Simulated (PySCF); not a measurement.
**Assigning NMR signals**

Geometry:
| atom | x (Å) | y (Å) | z (Å) |
| --- | --- | --- | --- |
| Al1 | 0.577 | 1.063 | -0.584 |
| C2 | 1.947 | 0.810 | -1.971 |
| C3 | -0.010 | 2.845 | 0.006 |
| C4 | -1.173 | -0.020 | -1.199 |
| C5 | -2.365 | 0.739 | -1.157 |
| C6 | -3.311 | 0.686 | -2.177 |
| C7 | -3.090 | -0.135 | -3.282 |
| C8 | -1.926 | -0.900 | -3.363 |
| C9 | -0.988 | -0.840 | -2.336 |
| Al10 | -0.664 | -0.952 | 0.666 |
| C11 | -1.987 | -0.366 | 1.997 |
| C12 | -0.300 | -2.847 | 0.296 |
| C13 | 1.206 | -0.021 | 1.160 |
| C14 | 2.343 | -0.838 | 0.964 |
| C15 | 3.376 | -0.900 | 1.895 |
| C16 | 3.303 | -0.139 | 3.062 |
| C17 | 2.199 | 0.681 | 3.292 |
| C18 | 1.171 | 0.735 | 2.354 |
| H19 | 2.901 | 1.274 | -1.668 |
| H20 | 2.157 | -0.249 | -2.194 |
| H21 | 1.635 | 1.285 | -2.916 |
| H22 | -0.424 | 3.421 | -0.839 |
| H23 | -0.786 | 2.813 | 0.789 |
| H24 | 0.838 | 3.423 | 0.412 |
| H25 | -2.556 | 1.388 | -0.298 |
| H26 | -4.222 | 1.286 | -2.112 |
| H27 | -3.829 | -0.180 | -4.086 |
| H28 | -1.752 | -1.545 | -4.227 |
| H29 | -0.083 | -1.449 | -2.418 |
| H30 | -1.737 | -0.757 | 2.998 |
| H31 | -2.993 | -0.739 | 1.742 |
| H32 | -2.061 | 0.731 | 2.087 |
| H33 | 0.028 | -3.369 | 1.211 |
| H34 | -1.208 | -3.357 | -0.068 |
| H35 | 0.485 | -3.001 | -0.463 |
| H36 | 2.420 | -1.443 | 0.057 |
| H37 | 4.240 | -1.543 | 1.712 |
| H38 | 4.111 | -0.185 | 3.796 |
| H39 | 2.139 | 1.278 | 4.205 |
| H40 | 0.313 | 1.383 | 2.552 |

- NMR shieldings at PBE0/pcSseg-1 (pcSseg-2 on Al)/GIAO
- geometry from PBE0-D3(BJ)/def2-SVP
- run in PySCF
- one computed conformer, non-relativistic, no solvent, rapidly exchanging positions averaged

Scale: TMS for ¹³C and ¹H (reference shieldings calculated alike).

Task: Assign these signals to the numbered atoms. ¹³C{¹H} NMR (computed): δ 161.5, 140.8, 137.5, 132.3, -5.4.

Result: 
161.5 → C5/C9/C14/C18, carbon bonded to 2 C, H
140.8 → C7/C16, carbon bonded to 2 C, H
137.5 → C4/C13, carbon bonded to 2 C, 2 Al
132.3 → C6/C8/C15/C17, carbon bonded to 2 C, H
-5.4 → C2/C3/C11/C12, carbon bonded to Al, 3 H

Task: Assign these signals to the numbered atoms. ¹H NMR (600 MHz, computed): δ 8.50 (d, 4H), 7.66 (m, 2H), 7.56 (m, 4H), -0.58 (s, 12H).

Result: 
8.50 → H25/H29/H36/H40, hydrogen on a carbon bonded to 2 C
7.66 → H27/H38, hydrogen on a carbon bonded to 2 C
7.56 → H26/H28/H37/H39, hydrogen on a carbon bonded to 2 C
-0.58 → H19/H20/H21/H22/H23/H24/H30/H31/H32/H33/H34/H35, hydrogen on a carbon bonded to Al

H27/H38 and H26/H28/H37/H39 lie closer than the usual error of such a calculation, so a measured spectrum could show them in the other order.

Shifts are as computed, not scaled to solution data. Of 1328 compounds with measured shifts, 309 miss one by over three times the rms of a fit or turn the order of signals round; such compounds aren't used in these exercises. Signals without a measured value on file couldn't be tested in this way. Multiplicities follow the n + 1 count of equivalent neighbours, as no J values were calculated; m marks all less simple cases, F and P coupling included.

The PBE0/pcSseg-1 Al:pcSseg-2 NMR shielding run behind this (40 atoms in its input) needed 3 min of wall time on 2 threads of Intel Xeon 6975P-C, with a peak memory of 4.8 GiB. The host was shared with other jobs.
